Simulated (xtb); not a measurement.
xtb input (GFN2-xTB):

```bash
xtb mol.xyz --gfn 2 --ohess tight --chrg -1 --uhf 1
```
mol.xyz:
```
3

Si    -0.02082387     0.00099517     0.72179540
F      0.95591622    -0.65965219    -0.34523867
F     -0.97806312     0.62206803    -0.41121161
```

Output:

```
-----------------------------------------------------------
     |                   =====================                   |
     |                           x T B                           |
     |                   =====================                   |
     |                         S. Grimme                         |
     |          Mulliken Center for Theoretical Chemistry        |
     |                    University of Bonn                     |
      -----------------------------------------------------------

   xtb is free software: you can redistribute it and/or modify it under
   the terms of the GNU Lesser General Public License as published by
   the Free Software Foundation, either version 3 of the License, or
   (at your option) any later version.

   xtb is distributed in the hope that it will be useful,
   but WITHOUT ANY WARRANTY; without even the implied warranty of
   MERCHANTABILITY or FITNESS FOR A PARTICULAR PURPOSE.  See the
   GNU Lesser General Public License for more details.

   Cite this work as:
   * C. Bannwarth, E. Caldeweyher, S. Ehlert, A. Hansen, P. Pracht,
     J. Seibert, S. Spicher, S. Grimme, WIREs Comput. Mol. Sci., 2020, 11,
     e01493. DOI: 10.1002/wcms.1493

   for GFN2-xTB:
   * C. Bannwarth, S. Ehlert and S. Grimme., J. Chem. Theory Comput., 2019,
     15, 1652-1671. DOI: 10.1021/acs.jctc.8b01176
   for GFN1-xTB:
   * S. Grimme, C. Bannwarth, P. Shushkov, J. Chem. Theory Comput., 2017,
     13, 1989-2009. DOI: 10.1021/acs.jctc.7b00118
   for GFN0-xTB:
   * P. Pracht, E. Caldeweyher, S. Ehlert, S. Grimme, ChemRxiv, 2019, preprint.
     DOI: 10.26434/chemrxiv.8326202.v1
   for GFN-FF:
   * S. Spicher and S. Grimme, Angew. Chem. Int. Ed., 2020, 59, 15665-15673.
     DOI: 10.1002/anie.202004239

   for ALPB and GBSA implicit solvation:
   * S. Ehlert, M. Stahn, S. Spicher, S. Grimme, J. Chem. Theory Comput.,
     2021, 17, 4250-4261. DOI: 10.1021/acs.jctc.1c00471

   for ddCOSMO and CPCM-X implicit solvation:
   * M. Stahn, S. Ehlert, S. Grimme, J. Phys. Chem. A,
     2023, XX, XXXX-XXXX. DOI: 10.1021/acs.jpca.3c04382

   for DFT-D4:
   * E. Caldeweyher, C. Bannwarth and S. Grimme, J. Chem. Phys., 2017,
     147, 034112. DOI: 10.1063/1.4993215
   * E. Caldeweyher, S. Ehlert, A. Hansen, H. Neugebauer, S. Spicher,
     C. Bannwarth and S. Grimme, J. Chem. Phys., 2019, 150, 154122.
     DOI: 10.1063/1.5090222
   * E. Caldeweyher, J.-M. Mewes, S. Ehlert and S. Grimme, Phys. Chem. Chem. Phys.
     2020, 22, 8499-8512. DOI: 10.1039/D0CP00502A

   for sTDA-xTB:
   * S. Grimme and C. Bannwarth, J. Chem. Phys., 2016, 145, 054103.
     DOI: 10.1063/1.4959605

   in the mass-spec context:
   * V. Asgeirsson, C. Bauer and S. Grimme, Chem. Sci., 2017, 8, 4879.
[...]
     1  14 Si   1.426 --     3 F    0.713     2 F    0.713
     2   9 F    0.727 --     1 Si   0.713
     3   9 F    0.727 --     1 Si   0.713
 ---------------------------------------------------------------------------

Topologies differ in total number of bonds
Writing topology from bond orders to xtbtopo.mol

molecular dipole:
                 x           y           z       tot (Debye)
 q only:        0.007       0.051       1.222
   full:        0.020       0.032       0.415       1.060
molecular quadrupole (traceless):
                xx          xy          yy          xz          yz          zz
 q only:       -4.120       5.495       0.526      -0.298       0.116       3.594
  q+dip:       -2.914       5.745       1.944      -0.209       0.055       0.970
   full:       -2.369       4.708       1.612      -0.174       0.042       0.757

           -------------------------------------------------
          |                Geometry Summary                 |
           -------------------------------------------------

      molecular mass/u    :       66.0823050
   center of mass at/Å    :       -0.0162109      -0.0095284       0.1053699
  moments of inertia/u·Å² :        0.2628901E+02   0.7274434E+02   0.9903335E+02
rotational constants/cm⁻¹ :        0.6412426E+00   0.2317381E+00   0.1702218E+00

           -------------------------------------------------
          |               Frequency Printout                |
           -------------------------------------------------
 projected vibrational frequencies (cm⁻¹)
eigval :       -0.00    -0.00    -0.00    -0.00     0.00     0.00
eigval :      125.09   240.52   341.54
 reduced masses (amu)
   1: 20.69   2: 24.10   3: 21.88   4: 19.19   5: 24.90   6: 21.42   7: 19.23   8: 22.84
   9: 23.99
 IR intensities (km·mol⁻¹)
   1:  9.00   2: 11.81   3:  7.74   4:  9.75   5:  1.78   6:  9.15   7:  5.57   8:285.41
   9:237.09
 Raman intensities (Ä⁴*amu⁻¹)
   1:  0.00   2:  0.00   3:  0.00   4:  0.00   5:  0.00   6:  0.00   7:  0.00   8:  0.00
   9:  0.00
 output can be read by thermo (or use thermo option).
 writing <g98.out> molden fake output.
 recommended (thermochemical) frequency scaling factor: 1.0
           -------------------------------------------------
          |             Thermodynamic Functions             |
           -------------------------------------------------

c2v symmetry found (for desy threshold:  0.10E+00) used in thermo

          ...................................................
          :                      SETUP                      :
          :.................................................:
          :  # frequencies                           3      :
          :  # imaginary freq.                       0      :
          :  linear?                             false      :
          :  only rotor calc.                    false      :
          :  symmetry                              c2v      :
          :  rotational number                       2      :
          :  scaling factor                  1.0000000      :
          :  rotor cutoff                   50.0000000 cm⁻¹ :
          :  imag. cutoff                  -20.0000000 cm⁻¹ :
          :.................................................:

    mode    ω/cm⁻¹     T·S(HO)/kcal·mol⁻¹    T·S(FR)/kcal·mol⁻¹   T·S(vib)
   ------------------------------------------------------------------------
       1    125.09    -0.90045 ( 97.51%)    -0.78428 (  2.49%)    -0.89756
       2    240.52    -0.53639 ( 99.81%)    -0.59091 (  0.19%)    -0.53649
   ------------------------------------------------------------------------

   temp. (K)  partition function   enthalpy   heat capacity  entropy
                                   cal/mol     cal/K/mol   cal/K/mol   J/K/mol
 298.15  VIB   3.98                  977.929      5.274      6.015
         ROT  0.166E+05              888.752      2.981     22.294
         INT  0.661E+05             1866.682      8.255     28.309
         TR   0.520E+27             1481.254      4.968     38.466
         TOT                        3347.9356    13.2230    66.7749   279.3863
Note: The following floating-point exceptions are signalling: IEEE_DENORMAL
normal termination of xtb

       T/K    H(0)-H(T)+PV         H(T)/Eh          T*S/Eh         G(T)/Eh
   ------------------------------------------------------------------------
    298.15    0.533528E-02    0.694627E-02    0.317269E-01   -0.247807E-01
   ------------------------------------------------------------------------

         :::::::::::::::::::::::::::::::::::::::::::::::::::::
         ::                  THERMODYNAMIC                  ::
         :::::::::::::::::::::::::::::::::::::::::::::::::::::
         :: total free energy         -11.405016771339 Eh   ::
         ::.................................................::
         :: total energy              -11.380236118628 Eh   ::
         :: zero point energy           0.001610996673 Eh   ::
         :: G(RRHO) w/o ZPVE           -0.026391649384 Eh   ::
         :: G(RRHO) contrib.           -0.024780652711 Eh   ::
         :::::::::::::::::::::::::::::::::::::::::::::::::::::

optimized geometry written to: xtbopt.xyz

           -------------------------------------------------
          | TOTAL ENERGY              -11.380236118628 Eh   |
          | TOTAL ENTHALPY            -11.373289846904 Eh   |
          | TOTAL FREE ENERGY         -11.405016771339 Eh   |
          | GRADIENT NORM               0.000015013094 Eh/α |
          | HOMO-LUMO GAP               1.895780599247 eV   |
           -------------------------------------------------

------------------------------------------------------------------------
------------------------------------------------------------------------
 total:
 SCF:
 ANC optimizer:
 analytical hessian:
```
